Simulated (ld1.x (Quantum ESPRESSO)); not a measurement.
**Bk: one change to a TM potential, before and after**

ld1.x (Quantum ESPRESSO) 7.5 input, shortened:

```
&input
   title='Bk', zed=97., rel=1, dft='PBE', iswitch=3,
   config='[Rn] 5f9 6d0 7s1.75 7p0.25'
 /
 &inputp
   pseudotype=2, tm=.true., lloc=1,
   nlcc=.false.
 /
4
7S  1  0   1.75   0.00  2.50  2.50  0.0
6D  3  2   0.00   0.00  2.65  2.65  0.0
5F  4  3   9.00   0.00  1.50  1.50  0.0
7P  2  1   0.25   0.00  3.35  3.35  0.0
 &test
   configts(1)='5f9 6d0 7s1.75 7p0.25'
 /
```

Change: wave 7p (bound): rc 3.35 bohr becomes 7p (bound): rc 2.86 bohr.

Cutoffs: the cutoffs (Ry, on a coarse ladder) from which the occupation-weighted sum of valence levels, in a spherical-Bessel basis at the reference potential, stays within 10 and 1 mRy of its value at 400 Ry; they do not see the model core or the augmentation charge, which bear on the density cutoff. Errors are all-electron minus pseudo energies relative to the spin-unpolarised reference configuration.

What does the change do?

The potential gets neither clearly harder nor softer (140 Ry and 160 Ry → 140 Ry and 160 Ry); both files keep a bound ghost (s); of the 7 tests that both files solve, the error grows in 2 and shrinks in 0 by more than 15 % and 0.3 meV (median size 231.8 → 236.4 meV).

```tsv
quantity	base	changed
cutoff, loose	140 Ry	140 Ry
cutoff, tight	160 Ry	160 Ry
bound ghosts	s	s
error for 5f9 6d0 7s2 7p0, meV [ΔE -0.77 eV]	+1.4	+1.6
error for 5f9 6d0 7s1 7p0, meV [ΔE 5.76 eV]	+14	+20
error for 5f9 6d0 7s0 7p0, meV [ΔE 17.94 eV]	+232	+236
error for 5f8 6d0 7s2 7p0, meV [ΔE 8.56 eV]	-1167	-1114
error for 5f8 6d1 7s1 7p0, meV [ΔE 10.70 eV]	-822	-845
error for 5f9 6d0 7s1 7p1, meV [ΔE 2.42 eV]	+11	+15
error for 5f8 6d1 7s2 7p0, meV [ΔE 3.45 eV]	-730	-774
```

Base: These tests converged, but a pseudo level misses the all-electron one widely, so the file describes the atom poorly there or has found another state: 5f8 6d0 7s2 7p0: 5f by 2.6 eV (a node warning on the way); 5f8 6d1 7s1 7p0: 5f by 2.1 eV; 5f8 6d1 7s2 7p0: 5f by 1.9 eV. Changed file: These tests converged, but a pseudo level misses the all-electron one widely, so the file describes the atom poorly there or has found another state: 5f9 6d0 7s0 7p0: empty 7p by 2.7 eV; 5f8 6d0 7s2 7p0: 5f by 2.4 eV (a node warning on the way); 5f8 6d1 7s1 7p0: 5f by 2.1 eV; 5f8 6d1 7s2 7p0: 5f by 1.9 eV. A true bound ghost makes a file unfit for plane-wave use even where its test errors are small: the radial tests pick states by their node count and pass the ghost by.

Time and hardware: of two timed runs behind this, the shorter needed 2.6 s of wall time and the longer 3.7 s, on one thread (processor not recorded).
